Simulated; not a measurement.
Ionisation ladder of xenon, from Xe20+ to Xe27+. Each ion is in the ground configuration listed by NIST, and IE = E(next ion) - E(this ion). Calculated with a radial shooting solver on a logarithmic mesh with Libxc functionals: Dirac Kohn-Sham, LDA (Slater exchange, Perdew-Wang correlation), spin-unpolarised, spherical densities, point nucleus; open shells fill j = l - 1/2 first.

species      configuration  E (hartree)  IE, Delta-SCF (eV)  IE, NIST (eV)       kind  error (eV)
Xe20+    [Ar] 3d10 4s2 4p4  -7275.54691              617.86            616     theory        +1.9
Xe21+    [Ar] 3d10 4s2 4p3  -7252.84108              651.56            650     theory        +1.6
Xe22+    [Ar] 3d10 4s2 4p2  -7228.89652              703.73            700     theory        +3.7
Xe23+    [Ar] 3d10 4s2 4p1  -7203.03498              738.87            736     theory        +2.9
Xe24+        [Ar] 3d10 4s2  -7175.88185              825.63            818     theory        +7.6
Xe25+        [Ar] 3d10 4s1  -7145.54054              860.40          857.0  semi-emp.        +3.4
Xe26+            [Ar] 3d10  -7113.92126              1493.8           1493     theory        +0.8
Xe27+             [Ar] 3d9  -7059.02491              1575.4           1571     theory        +4.4

Reference values: NIST Atomic Spectra Database (exp. = measured, semi-emp. = semi-empirical, theory = theoretical value adopted there). The ionisation energy per charge of the ion left behind rises most, in proportion, at Xe26+ ([Ar] 3d10), from 33.092 to 55.326 eV. Spin polarisation and multiplet splitting are left out, so open shells lie too high by an amount that depends on their filling.

Beside tabulated values, note that spin-unpolarised runs miss the spin-polarisation part of the exchange energy of open shells.

Cost: 9 timed runs behind this needed 0.08 to 3.3 s of wall time each (median 0.1 s), on one thread (processor not recorded).
